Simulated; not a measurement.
Reactions of C$_{2}$H$_{7}$BFNO (`CNBOCF`).

Program: an electronic-structure code. Geometries: PBE0-D4/def2-TZVP. ΔE: electronic, gas phase. CBS: MP2 limit from def2 TZ/QZ plus the TZ coupled-cluster correction, frozen cores. This one scheme is used for every species. Functionals use def2-TZVPP. B3LYP here is the variant with VWN-RPA as its local correlation; programs differ in this. Triplets are unrestricted, without spin–orbit coupling. For Br outer-core shells are correlated without core-valence functions, which leaves a few kJ/mol of doubt a bond. Scalar relativity is left out up to krypton. One conformer a species, not always the lowest.

```csv
reaction,B3LYP-D4 (kJ/mol),ωB97X-V (kJ/mol)
`CNBOCF` → `NBOCF` + `[CH2]` (triplet),392,410
`CNBOCF` + H₂ → `BOCF` + CH₃NH₂,110,106
`CNBOCF` → `[CH]F` + `CNBO`,351,358
`CNBOCF` + `C=C(C)O` → `CBNC` + `C=C(O)OCF`,133,129
`CNBOCF` → `NBOCCF`,-14,-14
`CNBOCF` + H₂O → `OBOCF` + CH₃NH₂,-14,-15
`CNBOCF` + `FB[SiH3]` → `CNBF` + `FCOB[SiH3]`,-20,-20
`CNBOCF` + `O=CCCBr` → `CNBCBr` + `O=CCOCF`,142,142
`CNBOCF` + `N[SiH2][SiH2]N` → `NBOCF` + `CN[SiH2][SiH2]N`,0,2
`CNBOCF` + H₂S → `CNBS` + `OCF`,43,42
```

Task: Give the CCSD(T)/CBS values in the same order. (Estimate.)

Result: Computed: 397, 107, 348, 135, -16, -10, -20, 146, 3, 41 kJ/mol.

Largest T1 diagnostic: 0.018, for `[CH]F`.

Wall times of runs on species here: CCSD(T)/def2-TZVPP single point (25 runs), 0.1 s to 7.2 min each. They ran on 2 to 4 threads of various AMD EPYC, Arm Neoverse and Intel Xeon processors (where recorded), plus one NVIDIA H100 GPU for 2 of the runs. Some shared hosts and GPUs; development build.
